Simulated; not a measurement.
The gradient vanishes at this geometry of [PbH3]− (point group D3h).

```xyz
4

Pb     0.0000     0.0000     0.0000
H      1.7111     0.0000     0.0000
H     -0.8556     1.4819     0.0000
H     -0.8556    -1.4819     0.0000
```
Charge -1, spin multiplicity 1.

Question: Minimum or saddle, according to frozen-core MP2/def2-TZVPD with def2 ECPs, restricted as run?

Answer: First-order saddle, 1195i cm⁻¹. Vibrational wavenumbers (cm⁻¹): 1195i, 555, 555, 1978, 1982, 1982. The lowest imaginary mode moves mainly H2, H3, H4. Stepping along it and relaxing lowers the energy by 48.4 kcal/mol: the bonds are kept, in a shape that is pyramidal, angles summing to 273° (that point against this one: H–Pb 1.86 against 1.71 Å; sorted bond angles differing by up to 29°), and the point group is then C3v (minimum). Spin–orbit coupling is left out, which matters for heavy atoms.
